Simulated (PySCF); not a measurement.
Ionisation energy of At by level of theory

At [Xe] 4f14 5d10 6s2 6p5 (2P) → At⁺ [Xe] 4f14 5d10 6s2 6p4 (3P), as a difference of total energies. All numbers are calculated (PySCF 2.14, a scalar-relativistic core potential, in aug-cc-pVTZ-PP with one added diffuse shell each of d, f type with ECP60MDF (6s5p5d3f, 67 functions)). Correlated levels: valence: 5s2 5p6 5d10 frozen. The calculations carry no spin-orbit coupling.

| method | ionisation energy (eV) | difference from reference (eV) |
| --- | --- | --- |
| UHF | 8.985 | -0.333 |
| MP2 (valence) | 9.696 | +0.378 |
| SCS-MP2 (valence) | 9.700 | +0.382 |
| CCSD (valence) | 9.728 | +0.410 |
| CCSD(T) (valence) | 9.767 | +0.449 |

Reference: 9.318 eV (measured; NIST Atomic Spectra Database, ionization energies).

Spin-orbit coupling is strong in these open shells (close to jj coupling). The scalar numbers leave it out and a first-order estimate fails, so it can dominate the gap to the real levels.

Errors of the correlated levels include the incompleteness of this basis and the frozen core.
